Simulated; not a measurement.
Values are calculated unless marked as measured or tabulated.
All-electron atom: Sg in [Rn] 5f14 6d4 7s2. Level of theory: scalar-relativistic Kohn-Sham, r2SCAN, spin-polarised, spherical densities, finite nucleus; open shells are filled with parallel spins first (spin-orbit coupling, left out, can overturn this in heavy ions); meta-GGA in the generalised Kohn-Sham scheme; Fermi nuclear charge, rms radius 5.97 fm (estimated from 0.836 A^(1/3) + 0.57 fm); hard spherical wall at 2.5 bohr (a radial shooting solver on a logarithmic mesh with Libxc functionals).

Normalised radial functions P(r) = r R(r), r in bohr:

| r | 6f up |
|---|---|
| 0.0006238 | 0.0000 |
| 0.0007147 | 0.0000 |
| 0.0008188 | 0.0000 |
| 0.000938 | 0.0000 |
| 0.001075 | 0.0000 |
| 0.001231 | 0.0000 |
| 0.001411 | 0.0000 |
| 0.001616 | 0.0000 |
| 0.001852 | 0.0000 |
| 0.002121 | 0.0000 |
| 0.00243 | 0.0000 |
| 0.002784 | 0.0000 |
| 0.00319 | 0.0000 |
| 0.003655 | 0.0000 |
| 0.004187 | 0.0000 |
| 0.004797 | 0.0000 |
| 0.005496 | 0.0000 |
| 0.006297 | 0.0000 |
| 0.007214 | 0.0001 |
| 0.008265 | 0.0001 |
| 0.009469 | 0.0002 |
| 0.01085 | 0.0003 |
| 0.01243 | 0.0005 |
| 0.01424 | 0.0009 |
| 0.01631 | 0.0014 |
| 0.01869 | 0.0022 |
| 0.02141 | 0.0035 |
| 0.02453 | 0.0055 |
| 0.02811 | 0.0086 |
| 0.0322 | 0.0132 |
| 0.03689 | 0.0200 |
| 0.04227 | 0.0300 |
| 0.04843 | 0.0441 |
| 0.05548 | 0.0637 |
| 0.06356 | 0.0901 |
| 0.07282 | 0.1245 |
| 0.08343 | 0.1674 |
| 0.09559 | 0.2183 |
| 0.1095 | 0.2748 |
| 0.1255 | 0.3321 |
| 0.1437 | 0.3827 |
| 0.1647 | 0.4165 |
| 0.1887 | 0.4218 |
| 0.2162 | 0.3871 |
| 0.2477 | 0.3040 |
| 0.2837 | 0.1709 |
| 0.3251 | -0.0046 |
| 0.3724 | -0.2049 |
| 0.4267 | -0.4032 |
| 0.4888 | -0.5672 |
| 0.5601 | -0.6656 |
| 0.6417 | -0.6753 |
| 0.7351 | -0.5870 |
| 0.8422 | -0.4048 |
| 0.9649 | -0.1437 |
| 1.105 | 0.1726 |
| 1.267 | 0.5097 |
| 1.451 | 0.8180 |
| 1.662 | 1.0209 |
| 1.905 | 1.0084 |
| 2.182 | 0.6683 |
| 2.5 | 0.0000 |

6f up (empty): eigenvalue 89.326 eV, 2 radial nodes at r = 0.324, 1.03 bohr, <r> = 1.55 bohr, 90 % of the charge inside 2.09 bohr.

The calculation behind this took 0.34 s on one thread (processor not recorded).
